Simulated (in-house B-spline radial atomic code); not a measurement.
Ionising Ac²⁺ with different functionals

Computed with an all-electron radial atomic-structure program (B-spline basis): four-component Dirac-Coulomb Hamiltonian, Fermi nucleus of rms radius 5.66974 fm, spin-restricted, spherical fractional occupations for the functionals. The ionisation energy is the difference of two self-consistent energies, [Rn] 7s1 → [Xe] 4f14 5d10 6s2 6p6, without Breit or QED terms; ε is the level of the shell that loses the electron (mean over j).

Hybrids are left out here: with spherical fractional occupations of an open shell their exact exchange keeps a self-interaction that integer-occupation calculations don't have.

| method | rung | ΔSCF (eV) | -ε(7s) (eV) |
| --- | --- | --- | --- |
| LDA VWN5 | LDA | 17.73 | 14.93 |
| relativistic LDA | LDA | ? | ? |
| LDA PW92 | LDA | 17.73 | 14.93 |
| LDA exchange-only | LDA | 16.78 | 13.97 |
| PBE | GGA | 17.49 | 14.63 |
| PBEsol | GGA | 17.41 | 14.64 |
| BLYP | GGA | 17.59 | 14.66 |
| RPBE | GGA | 17.43 | 14.48 |
| PW91 | GGA | 17.54 | 14.66 |
| BP86 | GGA | 17.53 | 14.83 |
| AM05 | GGA | 17.37 | 14.60 |
| OLYP | GGA | ? | ? |

Q: What does OLYP give?

A: ΔSCF 17.37 eV, and -ε(7s) = 14.26 eV.

Q: What does relativistic LDA give?

A: ΔSCF 17.70 eV, and -ε(7s) = 14.90 eV.

Q: How do they compare with the NIST value?

A: NIST lists 17.44 eV ± 0.006 (semi-empirical, ground level to ground level). Errors run from -0.65 to +0.29 eV; RPBE is closest (-0.01 eV), but part of that can be cancellation, since the calculations leave out Breit-QED terms, spin polarisation.

Run times: 12 timed runs behind this took 4.1 to 5 s of wall time each (median 4.3 s), on one thread (processor not recorded).
